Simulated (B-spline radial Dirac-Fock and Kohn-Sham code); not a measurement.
X-ray scattering factor of Es⁷⁴⁺

System: Es⁷⁴⁺, [Ar] 3d7.

Calculated with an atomic code on a B-spline grid, using Dirac-Fock orbitals of the configuration average with a finite nucleus. f₀ is the Fourier transform of the spherical electron density, S the Waller-Hartree incoherent function, and s = sin θ/λ. The electron scattering factor follows from the Mott-Bethe formula f_e = 0.023934 Å⁻¹·(Z − f₀)/s².

```csv
s (Å⁻¹),f₀,S,f_e (Å)
0,25.000,0.000,–
0.04,24.996,0.003,1107.000
0.05,24.995,0.005,708.499
0.06,24.992,0.007,492.029
0.08,24.986,0.013,276.789
0.1,24.978,0.020,177.164
0.13,24.963,0.033,104.852
0.17,24.937,0.057,61.337
0.22,24.894,0.095,36.646
0.28,24.829,0.154,22.643
0.36,24.718,0.253,13.718
0.46,24.542,0.410,8.422
0.59,24.253,0.667,5.139
0.75,23.808,1.060,3.199
0.97,23.051,1.721,1.932
1.24,21.926,2.686,1.200
1.58,20.278,4.064,0.755
2.03,17.880,6.004,0.471
2.6,14.835,8.396,0.298
3.32,11.489,11.035,0.190
4.26,8.412,13.740,0.119
5.45,6.316,16.229,0.075
6.98,5.055,18.463,0.046
```

f₀ starts at the number of electrons, 25, and has fallen to half at s ≈ 3.10 Å⁻¹. The sum of ⟨r²⟩ over the electrons is 0.2974 bohr². For an ion f_e diverges as s goes to zero, because of the net charge.
